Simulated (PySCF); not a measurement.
Ge(H)2(vinyl)(OH) (C₂H₆GeO), SMILES C=[CH][GeH2][OH].

Geometry optimised at PBE0-D3(BJ)/def2-SVP. The values are those of a single conformer.

Two levels are set side by side: TDA-PBE/def2-SVPD (PySCF) and TDA-CAM-B3LYP/def2-SVPD (PySCF). Vertical, same geometry. The lowest singlet is HOMO→LUMO 97 % with PBE and HOMO−1→LUMO 87 % with the other functional; states are paired by order. Differences are taken from unrounded values.

| quantity | TDA-CAM-B3LYP | TDA-PBE | TDA-PBE minus TDA-CAM-B3LYP |
|---|---|---|---|
| lowest singlet excitation (eV) | 6.25 | 5.10 | -1.16 |
| lowest triplet excitation (TDA) (eV) | 4.25 | 4.34 | 0.09 |
| first bright state (f over 0.05) (eV) | 7.31 | 6.45 | -0.87 |
| its oscillator strength | 0.36 | 0.11 | -0.25 |

Functionals without exact exchange tend to place singlet excitations lower, as here. Differences between two approximate levels are no errors against the true value.

Rough cost on one machine, each run with all the roots and properties that it gave: TDA-CAM-B3LYP against TDA-PBE about 3 times.
